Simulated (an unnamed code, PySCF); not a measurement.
Isomers of H8N2Si2. Isolated molecules, 0 K electronic values unless said otherwise. One relaxed conformer stands for each flexible species; it need not be the lowest. Strings in code marks are SMILES.

Quantity: electronic energy of isomers of H8N2Si2 relative to `N[SiH2]N[SiH3]`, in eV.

Level 1: frozen-core CCSD(T)/cc-pVTZ // PBE0-D4/def2-TZVP (unnamed code)
Level 2: B3LYP-D3(BJ)/def2-TZVP // PBE0-D4/def2-TZVP (PySCF)
Level 3: PBE-D3(BJ)/def2-TZVP // PBE0-D4/def2-TZVP (PySCF)
Level 4: frozen-core MP2/cc-pVTZ // PBE0-D4/def2-TZVP (unnamed code)

```csv
species,level 1,level 2,level 3,level 4
`N[SiH2][SiH2]N`,0.85,0.86,0.68,0.92
`N[SiH](N)[SiH3]`,0.63,0.65,0.45,0.71
```
